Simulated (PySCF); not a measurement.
Relaxation of sextet EsH₄

Method: UPBE0/[Es Stuttgart RSC 1997 with ECP60, H def2-SVP], scalar-relativistic core potentials, density fitting, no spin–orbit coupling, PySCF. A (50,194) grid was used.

A start displaced from a saddle point along its imaginary mode, with no symmetry imposed:

Coordinates in bohr (charge 0 multiplicity 6):
```
Es   -0.0033    0.0026   -0.0004
H     2.9157   -0.0025    2.3154
H    -2.7193   -0.4724    2.6638
H     0.5307    2.7539   -2.5801
H     0.1036   -2.9409   -2.2963
```

Optimiser trace:
```
step  E − E(last) (kJ/mol)  largest gradient (Eh/bohr)
   0                  2.55                     0.00130
   1                  2.31                     0.00106
   2                  0.61                     0.00266
   3                  0.00                     0.00340
```

It was stopped by the time limit after 3 steps; the last geometry has Es–H 1.92 Å, Es–H 1.94 Å, Es–H 2.00 Å, Es–H 2.00 Å. No frequency check is given, so it may be a saddle point.

With open d or f shells other occupations or spin states may lie lower. The pruned grid is coarse for the open f shell: energies are uncertain by about 2 kJ/mol and soft modes are noisy. Spin–orbit coupling, left out here, can matter for elements this heavy.

The relaxation took about 5 core-minutes on a shared host.
